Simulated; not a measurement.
Reaction (redistribution): dimethylcadmium + `[AlH2][NH]CS` → `[CH3][Cd][SH]` + `CC[NH][AlH2]`

Calculated with an electronic-structure code (gas phase, PBE0-D4/def2-TZVP geometries, no zero-point term in ΔE). CBS: MP2 limit from def2 TZ/QZ plus the TZ coupled-cluster correction, frozen cores. DFT in def2-TZVPP. Elements past krypton have def2 core potentials. For Cd outer-core shells are correlated without core-valence functions, which leaves a few kJ/mol of doubt a bond. Each species was taken in one conformer, which may not be the lowest.

```tsv
level	ΔE (kJ/mol)
BLYP-D4	-115.3
PBE0-D4	-125.3
r2SCANh-D4	-127.1
BHLYP-D4	-134.0
CAM-B3LYP	-126.9
LC-ωPBE	-127.2
CCSD/def2-SVP	-138.2
CCSD/CBS(def2)	-131.3
```

**Question.** What does CCSD(T)/CBS give? (An estimate is asked.)

**Answer.** Computed: -127.0 kJ/mol. The listed levels differ from it by 11.7, 1.7, -0.1, -7.0, 0.1, -0.2, -11.2, -4.3 kJ/mol.

Largest T1 diagnostic among the species: 0.012.

At CCSD(T), def2-SVP lies −8.9 kJ/mol from the extrapolated value and def2-TZVPP +5.4 kJ/mol. Leaving LDA and LC-ωPBE aside and taking each functional with its dispersion term where it has one, the values, not all of them listed here, spread over 19.3 kJ/mol, from BHLYP-D4 to revPBE-D4. From r2SCAN to r2SCAN0 (25 % exact exchange), in def2-TZVPP and without D4, ΔE moves by −5.4 kJ/mol.

CCSD(T)/CBS has its own doubt, a few kJ/mol and more with outer-core shells, so smaller differences from it don't rank the levels.

Wall times of runs on species here (7 to 12 atoms): revPBE-D4/def2-TZVPP single point (4 runs), 1 to 3.3 s each; PBE-D4/def2-TZVPP single point (4 runs), 1.3 to 3.9 s each; r2SCANh-D4/def2-TZVPP single point (4 runs), 2.1 to 8 s each; PBE0-D4/def2-TZVP vibrational analysis (4 runs), 48 s to 3.7 min each. They ran on 2 to 4 threads of AMD EPYC 9R14 or Arm Neoverse V1 (where recorded). Some hosts were shared, so the times are rough. The program was a development build.
